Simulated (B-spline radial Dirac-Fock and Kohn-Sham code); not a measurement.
**Scattering functions of Db⁷⁴⁺**

System: Db⁷⁴⁺, [Ar] 3d10 4s2 4p1 (predicted ground configuration).

Method: Dirac-Fock orbitals of the configuration average with a finite nucleus. Computed with a B-spline atomic structure program. f₀ is the Fourier transform of the spherical electron density, S the Waller-Hartree incoherent function, and s = sin θ/λ.

```csv
s (Å⁻¹),f₀,S
0,31.000,0.000
0.09,30.970,0.033
0.11,30.955,0.049
0.14,30.928,0.079
0.16,30.906,0.103
0.19,30.868,0.145
0.23,30.806,0.211
0.28,30.714,0.312
0.33,30.604,0.430
0.4,30.421,0.624
0.48,30.173,0.884
0.57,29.845,1.221
0.68,29.380,1.687
0.82,28.696,2.348
0.98,27.806,3.167
1.17,26.631,4.186
1.4,25.092,5.431
1.68,23.137,6.904
2.01,20.843,8.544
2.41,18.227,10.392
2.88,15.501,12.377
3.45,12.743,14.505
4.13,10.175,16.678
```

f₀ starts at the number of electrons, 31, and has fallen to half at s ≈ 2.88 Å⁻¹. The sum of ⟨r²⟩ over the electrons is 0.4998 bohr².
